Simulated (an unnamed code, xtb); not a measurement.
# Relative energy of two structures of C2BF−

Structure I is a doublet given by its coordinates and structure II is the doublet with the links of `[C-]#C[B]F`. Both are isolated ions in the gas phase, relaxed with PBE0-D3(BJ)/def2-SVPD.

I (Å):

```yaml
atoms:
  - { symbol: C, position_ang: [0.9594, -0.2250, -0.2060] }
  - { symbol: C, position_ang: [-0.3612, -0.1839, 0.1148] }
  - { symbol: B, position_ang: [0.4498, 1.0204, 0.4175] }
  - { symbol: F, position_ang: [0.6048, 2.2808, 0.8940] }
```

Close contacts (Å): C1–C2 1.36, C1–B3 1.48, C2–B3 1.48, B3–F4 1.36.

II (Å):

```xyz
4

C    -0.7581    0.6325   -0.5361
C    -0.7802    0.9715   -1.7543
B    -0.8590    0.3793    0.8976
F    -0.2221   -0.5466    1.6560
```

Quicker runs give these differences E(II) − E(I): GFN2-xTB −22.26 kcal/mol; HF/STO-3G −11.92 kcal/mol (at GFN2-xTB geometries); r2SCAN-D4/def2-SVPD −0.21 kcal/mol (at GFN2-xTB geometries).

Task: Estimate E(II) − E(I) at the level CCSD(T)/def2-SVPD.

Result: Too close to call at this level: CCSD(T)/def2-SVPD gives E(II) − E(I) = −0.75 kcal/mol.

How the difference moves with the method:

```tsv
level	geometry	E(II) − E(I) (kcal/mol)	departure from the last row (kcal/mol)	job, with rough time for the two
GFN2-xTB	GFN2-xTB	−22.26	−21.50	optimisation
HF/STO-3G	GFN2-xTB	−11.92	−11.16	single point, 1.3 s
r2SCAN-D4/def2-SVPD	GFN2-xTB	−0.21	+0.54	single point, 11 s
PBE0-D3(BJ)/def2-SVPD	PBE0-D3(BJ)/def2-SVPD	+3.25	+4.00	optimisation, 87 s
HF/def2-SVPD	PBE0-D3(BJ)/def2-SVPD	−6.85	−6.10	part of the CCSD(T) run
MP2/def2-SVPD	PBE0-D3(BJ)/def2-SVPD	+1.93	+2.68	part of the CCSD(T) run
CCSD(T)/def2-SVPD	PBE0-D3(BJ)/def2-SVPD	−0.75		single point, 59 s
```

The largest departure from CCSD(T)/def2-SVPD is that of GFN2-xTB, 21.50 kcal/mol.

With harmonic frequencies from PBE0-D3(BJ)/def2-SVPD (ideal gas, rigid rotor, one conformer each, 298.15 K, 1 atm): on the last row, ΔE + ΔZPE = −1.25, ΔH = −0.88, ΔG = −1.98 kcal/mol.

Open shells are spin-unrestricted, with notable spin contamination under HF/STO-3G. The correlated steps freeze 4 core orbitals. Programs: unnamed code, xtb 6.7.1; the last row on 1 thread of AMD EPYC (Zen 3) on a shared host.
